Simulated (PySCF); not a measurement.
Species: C₃H₈AsB.
Structure used (GFN2-xTB), in Å, numbered top down from 1:
```
atom  x, y, z in Å
C1     2.3508    1.1465    0.0339
C2     1.7702    0.1013    0.1726
B3     1.0499   -1.2596    0.3654
As4   -0.7730   -0.7339   -0.5876
C5    -1.6090    0.7978    0.2846
H6     2.8910    2.0444   -0.0714
H7     0.7207   -1.4917    1.4871
H8     1.5278   -2.1679   -0.2292
H9    -0.6623   -0.1804   -1.9629
H10   -2.0119   -1.5221   -0.9109
H11   -2.4003    1.2386   -0.3199
H12   -0.8355    1.5433    0.4755
H13   -2.0227    0.4842    1.2450
```

The closed-shell ground state was solved at several levels (PySCF, density fitting, gas phase). The calculation is non-relativistic and has no spin–orbit coupling, an omission that weighs most on arsenic.

```json
{"level": "B3LYP/pcJ-1 (pcSseg-1 on As)", "basis functions": "229", "total energy (Eh)": "-2379.6114", "HOMO (eV)": "-6.94", "LUMO (eV)": "-0.52", "gap (eV)": "6.42", "dipole (D)": "4.27"}
{"level": "PBE0/pcSseg-1", "basis functions": "149", "total energy (Eh)": "-2379.0624", "HOMO (eV)": "-7.16", "LUMO (eV)": "-0.30", "gap (eV)": "6.86", "dipole (D)": "4.39"}
```

What might CAM-B3LYP/def2-SVPD (182 basis functions) give for the same quantities?

Total energy -2379.4239 Eh, HOMO -8.54 eV, LUMO 0.53 eV, gap 9.07 eV, dipole 4.28 D.

Over all these levels, which gives the widest orbital gap and which the narrowest?

CAM-B3LYP/def2-SVPD (range-separated hybrid) has the widest, 9.07 eV, and B3LYP/pcJ-1 (pcSseg-1 on As) (global hybrid, 20 % exact exchange) the narrowest, 6.42 eV. Functional and basis both differ between the two, so the spread mixes both effects.

How far do the dipole and the HOMO energy spread over the levels?

The dipole runs from 4.27 to 4.39 D (mean 4.32 D) and the HOMO from -8.54 to -6.94 eV.

One conformer stands for the species.

Cost: 3 timed runs behind this (inputs of 13 atoms) took 21 to 74 s of wall time each, on one thread of Arm Neoverse N1 or Arm Neoverse V2. Among them: PBE0/pcSseg-1 NMR shielding, 21 s; TDDFT CAM-B3LYP/def2-SVPD, 46 s. This isn't a like-for-like benchmark. The hosts were shared, so the times are rough.
